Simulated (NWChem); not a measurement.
```
                SMILES     formula       geometry optimised at
-  -------------------  ----------  --------------------------
A         C1(CCC=1F)Cl     C4H4ClF         PBE-D3(BJ)/def2-SVP
B           FC1(F)OCO1    C2H2F2O2  B3LYP/6-31G* (spherical d)
C   C1=N[SiH2]O[SiH2]1    CH5NOSi2         PBE-D3(BJ)/def2-SVP
D  N#C[C@H](F)[SiH2]Cl  C2H3ClFNSi         PBE-D3(BJ)/def2-SVP
```

Q: Rank by solvation free energy in water, lowest first, as NWChem gives it at PBE/def2-SVP with SMD on gas-phase geometries. Flexible species stand in one conformer each, which need not be the lowest.

A: B (-2.2 kcal/mol), D (-1.1 kcal/mol), C (-0.2 kcal/mol), A (0.8 kcal/mol)
